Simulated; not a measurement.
Results of a calculation; reference values are marked as such.
Q: Coulomb parameter of the 5f shell of the uranium ion U2+ in the model configuration [Rn] 5f3 7p1, as a second difference U = [E(n + 0.5) + E(n - 0.5) - 2 E(n)] / (0.5)^2 with all orbitals relaxed. "Bare": the charge of the atom changes with n. "Screened": the 7p shell takes up the change at fixed total charge, which measures U(5f,5f) + U(7p,7p) - 2 U(5f,7p). Level of theory: Dirac Kohn-Sham, PBEsol, spin-unpolarised, spherical densities, point nucleus; open shells are shared between the two j in proportion to 2j + 1 (a radial shooting solver on a logarithmic mesh with Libxc functionals). Estimate both.

A: U(bare) = 12.256 eV, U(screened by 7p) = 4.217 eV.

Timing: 5 timed runs behind this took 0.19 to 0.21 s of wall time each (median 0.19 s), on one thread (processor not recorded).
